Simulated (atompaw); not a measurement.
**Pseudopotential generation for Zr: PAW (atompaw), PBE, scalar-relativistic.**

atompaw 4.2.0.5 was run on this input:

```
Zr 40
GGA-PBE scalarrelativistic loggrid 1500 logderivrange -6 5 276
5 5 4 0 0 0
5 0 1.5
5 1 0.5
4 2 2
0 0 0
c
c
c
v
v
c
c
v
v
c
v
2
2.50 2.10 2.25 1.80
n
n
y
1.9
n
custom polynom gramschmidtortho sinc
bessel
2.20
2.25
1.50
2.10
2.50
2.50
PWSCFOUT
UPFDX 0.0125d0 UPFXMIN -7.d0 UPFZMESH 40.d0
END
```

Command:

```bash
atompaw < Zr.input > Zr.log
```

Resulting log (summary file):

```
Completed calculations for Zr (AE)

 Exchange-correlation type: GGA, Perdew-Burke-Ernzerhof

 Radial integration grid is logarithmic
 r0 =   2.1400192E-04 h =   8.5600766E-03   n =      1500 rmax =   8.0000000E+01

 Scalar relativistic calculation

 AEatom converged in  32 iterations
   nz     =  40.00
   delta  =       2.214339037539E-15

 All Electron Orbital energies:
  n  l      occupancy      energy
  1  0      2.0000000E+00 -1.3101708E+03
  2  0      2.0000000E+00 -1.8157638E+02
  3  0      2.0000000E+00 -2.9796572E+01
  4  0      2.0000000E+00 -4.0526097E+00
  5  0      1.5000000E+00 -3.5386262E-01
  2  1      6.0000000E+00 -1.6192363E+02
  3  1      6.0000000E+00 -2.3393872E+01
  4  1      6.0000000E+00 -2.4323170E+00
  5  1      5.0000000E-01 -1.3022453E-01
  3  2      1.0000000E+01 -1.2887145E+01
  4  2      2.0000000E+00 -3.0439592E-01

 Total energy
   Total                    :    -7196.95160015585861

 ---
 Completed calculations for Zr (SC)

 Exchange-correlation type: GGA, Perdew-Burke-Ernzerhof

 Radial integration grid is logarithmic
 r0 =   2.1400192E-04 h =   8.5600766E-03   n =      1500 rmax =   8.0000000E+01

 Scalar relativistic calculation

 SCatom converged in   4 iterations
   nz     =  40.00
   delta  =       2.957955952534E-17

 Valence Electron Orbital energies:
  n  l      occupancy      energy
   4  0      2.0000000E+00 -4.0526097E+00
   5  0      1.5000000E+00 -3.5386262E-01
   4  1      6.0000000E+00 -2.4323170E+00
   5  1      5.0000000E-01 -1.3022453E-01
   4  2      2.0000000E+00 -3.0439592E-01

 Total energy
   Total                    :    -7196.95160016079899
   Valence                  :     -306.56231584557531

 PAW parameters:
       lmax =            2
         rc =    2.5185249065646618
        irc =         1096
   rc_shape =    2.1041151706417183
    rc_vloc =    2.2532697358153855
    rc_core =    1.8036217191350665
   Vloc: truncated form - Vps(r)=A.sin(qr)/r for r<rc
   Projector type: polynomial pseudization + Gram-Schmidt ortho.
   Sinc^2 compensation charge shape zeroed at   2.1041E+00

 Number of basis functions     6
 No.   n  nodes  l      Energy         Cp coeff         Occ
  1    4    3    0   -0.4052610E+01  0.1000000E+01  0.2000000E+01
  2    5    4    0   -0.3538626E+00 -0.1426280E+00  0.1500000E+01
  3    4    2    1   -0.2432317E+01  0.1000000E+01  0.6000000E+01
  4    5    3    1   -0.1302245E+00 -0.7654020E-01  0.5000000E+00
  5    4    1    2   -0.3043959E+00  0.1000000E+01  0.2000000E+01
  6  999    2    2    0.1900000E+01 -0.8795840E-01  0.0000000E+00

 Eigenvalues of overlap operator (in the basis of projectors):
    1        7.77594823E-01
    2        7.98673047E-01
    3        8.06513747E-01
    4        7.95737401E+00
    5        8.76863492E+00
    6        2.82246274E+02

 Orbital leakage outside PAW augmentation regions
   orb  is_core?  %out_of_sphere
   1 0    T           0.00
   2 0    T           0.00
   3 0    T           0.00
   4 0    F           0.78
   5 0    F          82.98
   2 1    T           0.00
   3 1    T           0.00
   4 1    F           2.79
   5 1    F          94.61
   3 2    T           0.00
   4 2    F          32.59

 Summary of PAW energies
   Total valence energy     :   -306.56231204719336
   Smooth energy            :     50.15882548613919
   One center               :   -356.72113753333258
   Smooth kinetic           :     28.43061932399979
   Vloc energy              :     22.60673723588937
   Smooth exch-corr         :    -12.03619540946658
   One-center xc            :   -215.70009276731523
```

The run took about 4.6 s on one core of a shared server CPU.
